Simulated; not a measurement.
Effect of the nuclear size on neutral flerovium, [Rn] 5f14 6d10 7s2 7p2. Calculated with a radial shooting solver on a logarithmic mesh with Libxc functionals: Dirac Kohn-Sham, LDA (Slater exchange, Perdew-Wang correlation), spin-unpolarised, spherical densities, finite nucleus; open shells fill j = l - 1/2 first; Fermi nuclear charge, rms radius 6.1 fm. The rms radius is varied about that value; shifts are against it.

[
 {"rms radius (fm)": "4.9744", "total energy shift (eV)": "-1150", "density at nucleus (e/bohr^3)": "5.095e+07", "1s1/2 shift (meV)": "-406000", "2s1/2 shift (meV)": "-88800", "5p1/2 shift (meV)": "-355", "6s1/2 shift (meV)": "-463", "6p1/2 shift (meV)": "-65.0", "7s1/2 shift (meV)": "-53.6", "7p1/2 shift (meV)": "1.37"},
 {"rms radius (fm)": "5.4993", "total energy shift (eV)": "-618", "density at nucleus (e/bohr^3)": "4.621e+07", "1s1/2 shift (meV)": "-218000", "2s1/2 shift (meV)": "-47600", "5p1/2 shift (meV)": "-191", "6s1/2 shift (meV)": "-248", "6p1/2 shift (meV)": "-35.0", "7s1/2 shift (meV)": "-28.7", "7p1/2 shift (meV)": "0.728"},
 {"rms radius (fm)": "6.1036", "total energy shift (eV)": "0", "density at nucleus (e/bohr^3)": "4.175e+07", "1s1/2 shift (meV)": "0.000", "2s1/2 shift (meV)": "0.000", "5p1/2 shift (meV)": "0.000", "6s1/2 shift (meV)": "0.000", "6p1/2 shift (meV)": "0.000", "7s1/2 shift (meV)": "0.000", "7p1/2 shift (meV)": "0.000"},
 {"rms radius (fm)": "6.6529", "total energy shift (eV)": "564", "density at nucleus (e/bohr^3)": "3.839e+07", "1s1/2 shift (meV)": "198000", "2s1/2 shift (meV)": "43300", "5p1/2 shift (meV)": "175", "6s1/2 shift (meV)": "226", "6p1/2 shift (meV)": "32.1", "7s1/2 shift (meV)": "26.0", "7p1/2 shift (meV)": "-0.656"},
 {"rms radius (fm)": "7.1107", "total energy shift (eV)": "1030", "density at nucleus (e/bohr^3)": "3.598e+07", "1s1/2 shift (meV)": "364000", "2s1/2 shift (meV)": "79400", "5p1/2 shift (meV)": "321", "6s1/2 shift (meV)": "414", "6p1/2 shift (meV)": "59.0", "7s1/2 shift (meV)": "47.7", "7p1/2 shift (meV)": "-1.20"}
]

Slopes of the eigenvalues against <r^2> in GHz/fm^2, as finite differences over the two radii next to the reference (eigenvalue slopes, not the field-shift constants of lines): 1s1/2 7180000, 2s1/2 1570000, 5p1/2 6300, 6s1/2 8170, 6p1/2 1160, 7s1/2 944, 7p1/2 -23.9.

Time and hardware: 5 timed runs behind this needed 0.18 to 0.2 s of wall time each (median 0.19 s), on one thread (processor not recorded).
